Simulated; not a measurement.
CH₈O₂Si₂, SMILES `C[SiH](O)O[SiH3]`, relaxed with RKS PBE-D4/def2-SVP in the Gaussian-basis code of the program from a rough embedded geometry. The force threshold is 0.03 eV/Å; the program also tests the step.

Charge 0, multiplicity 1.

Start:

```xyz
13

C     1.379    0.023    1.221
Si   -0.360    0.296    0.854
O    -1.350   -0.367    1.998
O    -0.881   -0.319   -0.596
Si   -0.556   -0.046   -2.228
H     1.628   -1.102    1.298
H     1.658    0.411    2.234
H     2.035    0.429    0.520
H    -0.587    1.787    0.858
H    -1.603   -1.257    1.884
H    -1.210   -1.062   -3.014
H     0.893   -0.055   -2.473
H    -1.045    1.262   -2.556
```

```json
{"step": "1", "energy (eV)": "-20996.6809", "largest force (eV/Å)": "3.233", "largest move (Å)": "0.000"}
{"step": "2", "energy (eV)": "-20997.0010", "largest force (eV/Å)": "0.977", "largest move (Å)": "0.070"}
{"step": "3", "energy (eV)": "-20997.0410", "largest force (eV/Å)": "0.470", "largest move (Å)": "0.145"}
{"step": "4", "energy (eV)": "-20997.0603", "largest force (eV/Å)": "0.133", "largest move (Å)": "0.037"}
{"step": "5", "energy (eV)": "-20997.0678", "largest force (eV/Å)": "0.093", "largest move (Å)": "0.052"}
{"step": "6", "energy (eV)": "-20997.0704", "largest force (eV/Å)": "0.039", "largest move (Å)": "0.085"}
{"step": "7", "energy (eV)": "-20997.0712", "largest force (eV/Å)": "0.012", "largest move (Å)": "0.040"}
{"step": "8 (rejected)", "energy (eV)": "-20997.0712", "largest force (eV/Å)": "0.206", "largest move (Å)": "0.082"}
{"step": "9", "energy (eV)": "-20997.0718", "largest force (eV/Å)": "0.022", "largest move (Å)": "0.041"}
{"step": "10", "energy (eV)": "-20997.0720", "largest force (eV/Å)": "0.176", "largest move (Å)": "0.098"}
{"step": "11", "energy (eV)": "-20997.0727", "largest force (eV/Å)": "0.075", "largest move (Å)": "0.016"}
{"step": "12", "energy (eV)": "-20997.0742", "largest force (eV/Å)": "0.020", "largest move (Å)": "0.052"}
{"step": "13", "energy (eV)": "-20997.0761", "largest force (eV/Å)": "0.168", "largest move (Å)": "0.192"}
{"step": "14", "energy (eV)": "-20997.0781", "largest force (eV/Å)": "0.123", "largest move (Å)": "0.030"}
{"step": "15", "energy (eV)": "-20997.0803", "largest force (eV/Å)": "0.091", "largest move (Å)": "0.035"}
{"step": "16", "energy (eV)": "-20997.0835", "largest force (eV/Å)": "0.170", "largest move (Å)": "0.131"}
{"step": "17", "energy (eV)": "-20997.0857", "largest force (eV/Å)": "0.092", "largest move (Å)": "0.044"}
{"step": "18", "energy (eV)": "-20997.0887", "largest force (eV/Å)": "0.093", "largest move (Å)": "0.114"}
{"step": "19", "energy (eV)": "-20997.0905", "largest force (eV/Å)": "0.168", "largest move (Å)": "0.087"}
{"step": "20", "energy (eV)": "-20997.0931", "largest force (eV/Å)": "0.211", "largest move (Å)": "0.067"}
{"step": "21", "energy (eV)": "-20997.0961", "largest force (eV/Å)": "0.126", "largest move (Å)": "0.043"}
{"step": "22", "energy (eV)": "-20997.0998", "largest force (eV/Å)": "0.073", "largest move (Å)": "0.097"}
{"step": "23", "energy (eV)": "-20997.1005", "largest force (eV/Å)": "0.119", "largest move (Å)": "0.118"}
{"step": "24", "energy (eV)": "-20997.1024", "largest force (eV/Å)": "0.056", "largest move (Å)": "0.017"}
{"step": "25", "energy (eV)": "-20997.1034", "largest force (eV/Å)": "0.058", "largest move (Å)": "0.037"}
{"step": "26", "energy (eV)": "-20997.1040", "largest force (eV/Å)": "0.029", "largest move (Å)": "0.026"}
```

End:

```xyz
13

C     1.442   -0.047    1.659
Si   -0.115    0.395    0.719
O    -1.498   -0.302    1.367
O     0.132   -0.119   -0.862
Si   -0.678   -0.042   -2.329
H     1.637   -1.139    1.622
H     1.365    0.259    2.722
H     2.318    0.462    1.211
H    -0.416    1.863    0.733
H    -1.445   -1.263    1.509
H    -1.634   -1.196   -2.468
H     0.340   -0.119   -3.430
H    -1.447    1.248   -2.452
```

Hardware: 4 threads of an Arm Neoverse V1 on a shared host. Wall time 37 s, peak host memory 0.16 GiB.
